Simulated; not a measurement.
`[F][GaH][Cl]` + `C[SeH]` → `C[Se][GaH][F]` + HCl at 400 K and 1 bar (ligand exchange at a Ga–Cl bond).

Computed with an electronic-structure code on PBE0-D4/def2-TZVP structures; ΔE is electronic, products minus reactants. CCSD(T)/CBS is the MP2 limit (def2-TZVPP, def2-QZVPP) plus CCSD(T) − MP2 in def2-TZVPP, frozen cores. This one scheme is used for every species. For Ga, Se outer-core shells are correlated without core-valence functions, which leaves a few kJ/mol of doubt a bond. Scalar relativity is left out up to krypton. Each species was taken in one conformer, which may not be the lowest.

```
        species  CCSD(T)/CBS energy (Eh)  H − E (kJ/mol)  S (J/(mol·K))
 `[F][GaH][Cl]`              -2484.20089            46.6          313.4
       `C[SeH]`              -2441.15625           135.4          284.5
`C[Se][GaH][F]`              -4464.97288           154.9          388.7
            HCl               -460.38127            29.6          195.4
```

H − E and S are ideal-gas, rigid-rotor, harmonic terms from PBE0-D4/def2-TZVP, for one conformer and one mirror image of each species. 1 Eh = 2625.50 kJ/mol, R = 8.31446 J/(mol·K).

Question: By hand: ΔE, ΔH, ΔS and ΔG.

Answer: ΔE = (-4464.97288) + (-460.38127) − (-2484.20089) − (-2441.15625) = 0.00299 Eh = 7.9 kJ/mol. Δ(H − E) = 154.9 + 29.6 − 46.6 − 135.4 = 2.5, so ΔH = 10.4 kJ/mol. ΔS = 388.7 + 195.4 − 313.4 − 284.5 = -13.8 J/(mol·K). ΔG = 10.4 − 400 × (-13.8)/1000 = 15.9 kJ/mol.

Question: By hand: the equilibrium constant, and the temperature at which ΔG would vanish if ΔH and ΔS stayed fixed.

Answer: log₁₀ K = −ΔG/(RT ln 10) = -2.1. ΔH and −TΔS have one sign here, so there is no such temperature.

TΔS isn't small against ΔH here. A doubt of 5 kJ/mol in ΔE shifts log₁₀ K by 0.7 here. Other conformers and mirror images would add mixing entropy, several J/(mol·K) or more a flexible species. These are equilibria of isolated gas molecules and say nothing of rates. Largest T1 diagnostic: 0.013 (customary marks: 0.02 for closed shells, 0.045 for open ones).

Wall times of runs on species here (2 to 8 atoms): CCSD(T)/def2-QZVPP single point, 0.95 s on 2 threads; PBE0-D4/def2-TZVPP single point (4 runs), 0.2 to 3.6 s each on 2 to 4 threads; MP2/def2-QZVPP single point (3 runs), 9 to 21 s each on 2 to 4 threads; PBE0-D4/def2-TZVP relaxation (4 runs), 0.65 s to 2 min each on 2 to 4 threads; CCSD(T)/def2-TZVPP single point (4 runs), 0.25 s to 2.9 min each on 2 to 4 threads; PBE0-D4/def2-TZVP vibrational analysis (4 runs), 1.5 s to 2.2 min each on 2 to 4 threads. The processor wasn't recorded. The program was a development build.
